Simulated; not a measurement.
Reactions of CH8FNSi2, SMILES `NC(F)([SiH3])[SiH3]`.

Calculated with an electronic-structure code (gas phase, PBE0-D4/def2-TZVP geometries, no zero-point term in ΔE). CCSD(T)/CBS adds triple-zeta CCSD(T) − MP2 to the extrapolated MP2 energy (def2 sets, frozen cores). This one scheme is used for every species. DFT in def2-TZVPP. B3LYP here is the variant with VWN-RPA as its local correlation; programs differ in this. Elements past krypton have def2 core potentials. For Ge, In outer-core shells are correlated without core-valence functions, which leaves a few kJ/mol of doubt a bond. Scalar relativity is left out up to krypton. Each species was taken in one conformer, which may not be the lowest. Close contacts that the SMILES don't draw, and that count in the energies: Al···S 2.55 Å in `F[CH](S)[AlH][SiH3]`.

```tsv
reaction	B3LYP-D4 (kcal/mol)	r2SCAN-D4 (kcal/mol)	CCSD(T)/CBS(def2) (kcal/mol)
`NC(F)([SiH3])[SiH3]` + `CO[SiH](F)S` → `CO[SiH]([SiH3])S` + `NC(F)(F)[SiH3]`	42.9	41.5	44.9
`NC(F)([SiH3])[SiH3]` + `F[CH](S)[AlH][SiH3]` → `F[CH]([SiH3])[AlH][SiH3]` + `NC(F)([SiH3])S`	4.4	6.3	4.3
`NC(F)([SiH3])[SiH3]` + `CC#CS` → `CC#CS[SiH3]` + `NC(F)[SiH3]`	-18.2	-18.7	-18.9
`NC(F)([SiH3])[SiH3]` + `O[SiH](F)F` → `F[SiH](F)O[SiH3]` + `NC(F)[SiH3]`	-29.3	-28.2	-29.3
`NC(F)([SiH3])[SiH3]` + `FC[SiH](F)Cl` → `FC[SiH]([SiH3])Cl` + `NC(F)(F)[SiH3]`	41.9	40.3	43.4
`NC(F)([SiH3])[SiH3]` + `[NH2][AlH2]` → `[AlH2][NH][SiH3]` + `NC(F)[SiH3]`	-16.3	-16.1	-17.1
`NC(F)([SiH3])[SiH3]` + `[OH][GeH2][SiH3]` → `[SiH3][O][GeH2][SiH3]` + `NC(F)[SiH3]`	-29.1	-28.0	-29.4
`NC(F)([SiH3])[SiH3]` + `NC(N)O` → `NC(O)N[SiH3]` + `NC(F)[SiH3]`	-15.5	-15.0	-15.6
`NC(F)([SiH3])[SiH3]` + `[CH3][In]([F])[F]` → `[CH3][In]([F])[SiH3]` + `NC(F)(F)[SiH3]`	15.3	13.4	16.5
`NC(F)([SiH3])[SiH3]` + `C=CCO` → `C=CCO[SiH3]` + `NC(F)[SiH3]`	-24.3	-23.4	-24.3
```

Largest T1 diagnostic: 0.016, for `[CH3][In]([F])[F]`.

Wall-clock times of runs on species here (6 to 13 atoms): PBE0-D4/def2-TZVPP single point (24 runs), 1.4 to 14 s each; r2SCAN-D4/def2-TZVPP single point (24 runs), 1.8 to 18 s each; B3LYP-D4/def2-TZVPP single point (24 runs), 2.1 to 20 s each; PBE0-D4/def2-TZVP relaxation (24 runs), 10 s to 4.1 min each; CCSD(T)/def2-TZVPP single point (24 runs), 8 s to 7.9 min each; PBE0-D4/def2-TZVP vibrational analysis (18 runs), 46 s to 10 min each. They ran on 2 to 4 threads of various AMD EPYC, Arm Neoverse and Intel Xeon processors (where recorded). Some hosts were shared with other jobs. The program was a development build.
